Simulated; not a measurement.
Input (PBE0/6-31G*):

Input:
```yaml
crystal:
  periodic: [false, false, false]
  atoms:
    - {symbol: C, position_ang: [-2.30216103, -0.14361102, -0.01517461]}
    - {symbol: C, position_ang: [-0.81955221, -0.21059360, 0.14467125]}
    - {symbol: C, position_ang: [-0.04262457, -0.98401896, 0.92325785]}
    - {symbol: C, position_ang: [1.35786221, -0.82421183, 0.86431402]}
    - {symbol: C, position_ang: [1.66925917, 0.15436180, -0.03626931]}
    - {symbol: S, position_ang: [0.26024611, 0.83179191, -0.76578990]}
    - {symbol: H, position_ang: [-2.68972312, 0.84420241, 0.24237733]}
    - {symbol: H, position_ang: [-2.77143781, -0.87445481, 0.64196590]}
    - {symbol: H, position_ang: [-2.60594004, -0.36330563, -1.04073074]}
    - {symbol: H, position_ang: [2.08039212, -1.38367695, 1.43799478]}
    - {symbol: H, position_ang: [2.64606964, 0.51700598, -0.31376392]}
basis:
  gaussian:
    orbitals: 6-31G*
hamiltonian:
  xc: {name: PBE0}
magnetization: {spin_polarized: true, initial_magnetization: 1}
```

End of the output:

```
integrals: 0.06 GiB planned
1052 factors; integrals over basis functions are off by at most 1.6e-3 eV
mean field: 0.72 GiB planned
mean field evaluation 1: about -16081.8388 eV, gradient 3.6e1 eV
mean field evaluation 2: about -16077.1534 eV, gradient 4.5e1 eV
mean field evaluation 4: about -16088.2117 eV, gradient 3.9e0 eV
mean field evaluation 8: about -16088.6276 eV, gradient 3.8e-1 eV
mean field evaluation 16: about -16088.6294 eV, gradient 8.3e-3 eV
mean field -16088.62943402 eV, -591.2462264357 hartree, gradient 3.8e-5 eV, S^2 0.761182; 0 other end points of the search recorded, 0 dependent functions left out
reference -16088.62945389 eV, -591.2462271656 hartree; 26, 25 occupied and 78, 79 virtual orbitals, 1052 factors
Total energy: -16088.62945389 eV, -591.2462271656 hartree
```
